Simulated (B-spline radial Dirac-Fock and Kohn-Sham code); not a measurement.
## Th²⁺ 6d5/2: cross section and angular parameters

System: Th²⁺ in the configuration [Rn] 5f1 6d1; threshold 16.34 eV (orbital energy of the model). Model: Dirac-Hartree-Slater photoionisation with a Latter tail; cross sections with all multipoles, angular parameters from the dipole term and its interference with E2. Program: a radial finite-basis atomic code.

For linearly polarised light dσ/dΩ = σ/(4π) [1 + β P₂(cos θ) + (δ + γ cos²θ) sin θ cos φ], with θ from the polarisation vector and φ the angle between the beam and the projection of the electron momentum on the plane normal to the polarisation.

| hν (eV) | σ (kb) | β | γ | δ |
| --- | --- | --- | --- | --- |
| 60 | 117 | 1.683 | 0.002 | -0.001 |
| 60.5 | 114 | 1.691 | 0.001 | -0.001 |
| 99.7 | 17.7 | 1.996 | 0.162 | -0.001 |
| 100 | 17.5 | 1.995 | 0.165 | -0.002 |
| 110 | 12.0 | 1.943 | 0.272 | -0.010 |
| 130 | 6.42 | 1.648 | 0.456 | -0.033 |
| 150 | 4.00 | 1.137 | 0.523 | -0.053 |
| 219 | 1.92 | -0.398 | 0.080 | -0.009 |
| 236 | 1.83 | -0.477 | -0.001 | 0.011 |
| 400 | 1.58 | 0.193 | 0.106 | 0.056 |
| 451 | 1.49 | 0.380 | 0.169 | 0.049 |
| 467 | 1.46 | 0.431 | 0.184 | 0.047 |
| 500 | 1.40 | 0.524 | 0.209 | 0.042 |
| 733 | 1.01 | 0.939 | 0.230 | 0.015 |
| 751 | 0.984 | 0.959 | 0.225 | 0.014 |
| 800 | 0.917 | 1.010 | 0.210 | 0.011 |
| 838 | 0.869 | 1.044 | 0.197 | 0.008 |
| 1090 | 0.615 | 1.204 | 0.102 | 0.001 |
| 1280 | 0.484 | 1.275 | 0.043 | 0.000 |
| 1486.9 | 0.379 | 1.326 | -0.002 | 0.001 |
| 1900 | 0.246 | 1.383 | -0.041 | 0.005 |
| 2000 | 0.223 | 1.392 | -0.042 | 0.007 |
| 2480 | 0.146 | 1.414 | -0.015 | 0.014 |
| 2520 | ? | ? | ? | ? |
| 3290 | 0.0797 | 1.416 | 0.099 | 0.026 |
| 5414.7 | 0.0238 | 1.355 | 0.511 | 0.059 |
| 6000 | 0.0182 | 1.334 | 0.624 | 0.069 |
| 6680 | 0.0136 | 1.309 | 0.749 | 0.080 |
| 13500 | 0.00170 | 1.088 | 1.683 | 0.197 |

Q: Give the values at 2520 eV.

A: σ = 0.141 kb, β = 1.415, γ = -0.011, δ = 0.014.

Values without a named source are computed, but for edge energies of neutral atoms, which are taken from tables.
